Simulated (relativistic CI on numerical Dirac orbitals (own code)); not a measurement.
Fl45+: sensitivity of the levels to the model

Base calculation: Dirac-Coulomb-Breit CI, separate exchange-only KLI orbitals for each configuration, model QED, unscaled Slater integrals.

Configurations in the expansion (outside the closed core [Kr] 4d10 4f14): 5s2 5p6 5d, 5s2 5p6 5f, 5s2 5p5 5d2, 5s2 5p6 5g, 5s2 5p5 5d 5f, 5s2 5p6 6s, 5s 5p6 5d2, 5s2 5p5 5d 5g, 5s2 5p6 6p, 5s 5p6 5d 5f, 5s2 5p6 6d, 5s2 5p5 5d 6s, 5p6 5d3, 5p5 5d4, 5p5 5d3 5f. Double excitations out of closed p, d and f shells are left out; levels of such configurations are missing from the list, as are those of other unlisted configurations, and high levels can miss mixing partners. These lack a partner that the ground configuration has and come out too high: 5s2 5p5 5d 5g, 5s2 5p5 5d 6s.

Variants: (1) non-relativistic limit. Shifts of the energy above 5s2 5p6 5d 2D_3/2, in eV, for the lowest level and the first level of each name with at least 55 % of one term (blank where a level changes its place among those of its configuration and J or its character, or is not in the variant):

| Level | Base | Δ(1) |
| --- | --- | --- |
| 5s2 5p6 5d 2D_3/2 | 0.000 | 0.000 |
| 5s2 5p6 5d 2D_5/2 | 46.729 | -46.729 |
| 5s2 5p5 5d2 4D°_1/2 | 172.151 | -20.999 |
| 5s2 5p5 5d2 4G°_9/2 | 217.259 | -61.849 |
| 5s2 5p5 5d2 2H°_11/2 | 221.314 |  |
| 5s2 5p5 5d2 2G°_9/2 | 228.620 |  |
| 5s2 5p5 5d2 2F°_5/2 | 236.439 |  |
| 5s2 5p5 5d2 2P°_1/2 | 246.655 | -83.794 |
| 5s2 5p5 5d2 4G°_11/2 | 263.707 |  |
| 5s2 5p6 5f 2F°_5/2 | 278.407 | -47.534 |
| 5s2 5p6 5f 2F°_7/2 | 293.726 | -62.853 |
| 5s2 5p6 6s 2S_1/2 | 367.438 |  |
| 5s2 5p6 6p 2P°_1/2 | 426.439 |  |
| 5s2 5p5 5d 5f 4G_5/2 | 429.505 | -63.772 |
| 5s2 5p5 5d 5f 4D_1/2 | 440.116 | -67.227 |
| 5s2 5p5 5d 5f 4I_13/2 | 455.501 | -86.024 |

At this charge energies of transitions that change n are usually good to better than 1 %, and those within a shell (Δn = 0) to a few per cent.

Ionisation energy from the two ground configurations alone: base 1755.72 eV.

LS names give the leading component of a level, which can be under half, so a name can repeat, a term be missing and a line seem to break the LS rules.

Run times: of two timed runs behind this, the shorter needed 1.7 s of wall time and the longer 2.4 s, on one thread of AMD EPYC 7R43 (Zen 3). The hosts were shared with other jobs.
